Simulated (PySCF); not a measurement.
Identify the unknown among the candidates.

All candidates are C7H6O.

| technique | computed result |
| --- | --- |
| 1H NMR | chemical shifts (computed TMS as zero) by class: 3.47 (2 H), 2.36 (3 H), 1.59 (1 H) ppm [GIAO PBE0/pcSseg-1] |
| UV, strongest line | among the 8 lowest singlet transitions: S3 at 5.86 eV (212 nm, f = 0.146) [TDDFT CAM-B3LYP/def2-SVPD] |
| 13C NMR | chemical shifts (computed TMS as zero) by class: 187.5 (1 C), 94.0 (1 C), 86.0 (1 C), 81.5 (1 C), 77.1 (1 C), 36.3 (1 C), 11.9 (1 C) ppm [GIAO PBE0/pcSseg-1] |
| Triplet | lowest triplet excitation (Tamm–Dancoff): 3.56 eV [TDA CAM-B3LYP/def2-SVPD] |
| Polarisability | 83.4 au [CAM-B3LYP/def2-SVPD] |
| Rotational structure | rotational constants A, B, C: 5.240, 0.875, 0.757 GHz [GFN2-xTB] |
| NMR, other nuclei | isotropic shieldings of nuclei other than C and H, by class: -365 (1 O) ppm [GIAO PBE0/pcSseg-1] |

Gas-phase values; electronic properties from PySCF, density fitting. Levels stand in brackets. Isolated species at its GFN2-xTB geometry, gas phase. Each NMR value is the plain mean over a class of atoms that symmetry, rotation or inversion makes alike.

Question: Which candidate is it?
A. `C#CC(=O)C(=C)C=C`
B. `C#CCC#CC(C)=O`
C. `C=C1C=CC(=O)C=C1`
D. `Oc1cccc2c1C2`
E. `CC#Cc1ccco1`

Answer: B. It is `C#CCC#CC(C)=O`. Numbering: `[CH:1]#[C:2][CH2:3][C:4]#[C:5][C:6]([CH3:7])=[O:8]`. Its formula, C7H6O, gives 5 degrees of unsaturation: 0 rings and 5 π bonds in the structure found. 7 carbons fall into 7 classes; from least to most shielded: ketone carbonyl carbon [C6] (187.5 ppm), alkyne carbon [C4] (94.0 ppm), alkyne carbon [C5] (86.0 ppm), alkyne carbon [C2] (81.5 ppm), terminal alkyne carbon [C1] (77.1 ppm), methyl carbon next to a carbonyl [C7] (36.3 ppm), propargylic carbon [C3] (11.9 ppm). Hydrogen classes from least to most shielded: 2 H on a propargylic carbon, C3 (3.47 ppm), 3 H on a methyl carbon next to a carbonyl, C7 (2.36 ppm), 1 H on a terminal alkyne carbon, C1 (1.59 ppm). The other shieldings belong to: -365 ppm, ketone oxygen [O8]. The optimised geometry has point group Cs and is an asymmetric top.

The others, at the same levels:
- `C#CC(=O)C(=C)C=C` fails: its computed 13C shifts are 183.8 (1 C), 155.8 (1 C), 141.7 (1 C), 133.0 (1 C), 129.8 (1 C), 92.1 (1 C), 86.7 (1 C) ppm, 1H shifts are 6.81 (1 H), 6.23 (1 H), 6.13 (1 H), 5.87 (1 H), 5.64 (1 H), 2.90 (1 H) ppm and rotational constant A is 2.521 GHz (against 5.240 GHz).
- `C=C1C=CC(=O)C=C1` fails: it has 5 carbon classes against 7; its computed 13C shifts are 189.1 (1 C), 145.7 (1 C), 144.4 (2 C), 138.3 (1 C), 137.1 (2 C) ppm, 1H shifts are 7.32 (2 H), 6.53 (2 H), 6.11 (2 H) ppm and smallest rotational constant is 1.261 GHz (against 0.757 GHz).
- `CC#Cc1ccco1` fails: its computed 13C shifts are 147.2 (1 C), 143.3 (1 C), 123.7 (1 C), 117.7 (1 C), 100.0 (1 C), 77.3 (1 C), 5.8 (1 C) ppm, 1H shifts are 7.40 (1 H), 6.85 (1 H), 6.62 (1 H), 2.30 (3 H) ppm and lowest triplet excitation (Tamm–Dancoff) is 3.32 eV (against 3.56 eV).
- `Oc1cccc2c1C2` fails: its computed 13C shifts are 151.0 (1 C), 138.3 (1 C), 137.9 (1 C), 121.4 (1 C), 112.6 (1 C), 110.9 (1 C), 22.9 (1 C) ppm, 1H shifts are 7.33 (1 H), 7.12 (1 H), 6.46 (1 H), 4.31 (1 H), 3.41 (2 H) ppm and rotational constant A is 3.301 GHz (against 5.240 GHz).

Each candidate is one conformer, not necessarily the lowest. The conformers computed, where there is a choice (atom-mapped SMILES and torsion angles):
- `[CH:1]#[C:2][C:3](=[O:4])[C:5](=[CH2:6])[CH:7]=[CH2:8]`: C2–C3–C5–C6 -141°, C3–C5–C7–C8 23°
- `[OH:1][c:2]1[cH:3][cH:4][cH:5][c:6]2[c:7]1[CH2:8]2`: H–O1–C2–C3 0°

Time and hardware: 10 timed runs behind this (inputs of 14 atoms) needed 14 to 45 s of wall time each (median 30 s), on one thread of Intel Xeon Platinum 8488C (where recorded). For example: PBE0/pcSseg-1 NMR shielding (5 runs), 14 to 31 s each; TDDFT PBE0/def2-SVPD (2 runs), 28 to 38 s each; TDDFT CAM-B3LYP/def2-SVPD (2 runs), 36 to 45 s each. The times give a sense of scale, and aren't a controlled comparison. Some hosts were shared, so the times are rough.
